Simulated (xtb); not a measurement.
HAl, singlet, from a rough starting geometry (GFN-xTB shapes and energies of metal compounds can be far from the true ones).

Here is a job for xtb.
```
$ xtb mol.xyz --gfn 2 --opt vtight --json

# file mol.xyz
2

Al     0.45143300     0.10090143    -0.63415889
H     -0.45709158    -0.08633423     0.63631119
```

What does this run give for the total energy at the end of the optimisation, HOMO-LUMO gap, dipole moment?


```
Property                                          Value
-------------------------------------------  ----------
total energy at the end of the optimisation  -1.4878 Eh
HOMO-LUMO gap                                   2.29 eV
dipole moment                                    1.58 D
```
